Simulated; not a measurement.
Species: the nobelium ion No25+. Configuration: [Xe] 4f14 5d7 6s2 (not the ground configuration).

Calculated with a radial shooting solver on a logarithmic mesh with Libxc functionals: scalar-relativistic Kohn-Sham, SCAN, spin-polarised, spherical densities, finite nucleus; open shells are filled with parallel spins first (spin-orbit coupling, left out, can overturn this in heavy ions); meta-GGA in the generalised Kohn-Sham scheme; Fermi nuclear charge, rms radius 5.9 fm (estimated from 0.836 A^(1/3) + 0.57 fm).

Energy parts (eV):
part                       energy
total                  -987948.38
kinetic                1222707.13
electron-nucleus      -2504799.12
Hartree                 308963.88
exchange-correlation    -14820.27

Orbitals (lengths in bohr, moments of r in powers of bohr; <r^-3> diverges for s and p1/2; r(90%) holds 90 % of the orbital's charge):
| orbital | occ. | eigenvalue (eV) | <r^-3> | r(90%) | <1/r> |
|---|---|---|---|---|---|
| 1s up | 1 | -150759.8 | - | 0.0218 | 149.8 |
| 1s down | 1 | -150759.8 | - | 0.0218 | 149.8 |
| 2s up | 1 | -29956.44 | - | 0.0765 | 35.42 |
| 2s down | 1 | -29955.68 | - | 0.0765 | 35.42 |
| 2p up | 3 | -23978.43 | 74770 | 0.0770 | 27.63 |
| 2p down | 3 | -23977.62 | 74770 | 0.0770 | 27.63 |
| 3s up | 1 | -8315.754 | - | 0.185 | 12.90 |
| 3s down | 1 | -8315.345 | - | 0.185 | 12.90 |
| 3p up | 3 | -6688.803 | 18940 | 0.199 | 10.76 |
| 3p down | 3 | -6688.292 | 18940 | 0.199 | 10.76 |
| 3d up | 5 | -5496.053 | 1886 | 0.188 | 9.834 |
| 3d down | 5 | -5495.231 | 1886 | 0.188 | 9.834 |
| 4s up | 1 | -2722.545 | - | 0.384 | 5.671 |
| 4s down | 1 | -2721.172 | - | 0.384 | 5.669 |
| 4p up | 3 | -2189.539 | 5313 | 0.424 | 4.846 |
| 4p down | 3 | -2188.382 | 5309 | 0.424 | 4.845 |
| 4d up | 5 | -1731.386 | 494.6 | 0.447 | 4.371 |
| 4d down | 5 | -1730.041 | 494.6 | 0.446 | 4.371 |
| 4f up | 7 | -1278.207 | 115.4 | 0.444 | 4.037 |
| 4f down | 7 | -1276.876 | 115.5 | 0.443 | 4.038 |
| 5s up | 1 | -1102.351 | - | 0.742 | 2.708 |
| 5s down | 1 | -1093.886 | - | 0.740 | 2.723 |
| 5p up | 3 | -919.8899 | 1556 | 0.826 | 2.351 |
| 5p down | 3 | -911.0814 | 1561 | 0.828 | 2.353 |
| 5d up | 5 | -745.9894 | 138.1 | 0.912 | 2.088 |
| 5d down | 2 | -739.0354 | 136.8 | 0.917 | 2.079 |
| 6s down | 1 | -574.6892 | - | 1.28 | 1.505 |
| 6s up | 1 | -573.5709 | - | 1.28 | 1.504 |

The highest occupied level is 6s up at -573.57 eV. The electron density at the nucleus is 1.637e+07 e/bohr^3 (large components only).

Empty levels of this run are not shown, since the potential may be unsettled where no density lies.

The run behind this needed 0.25 s of wall time on one thread (processor not recorded).
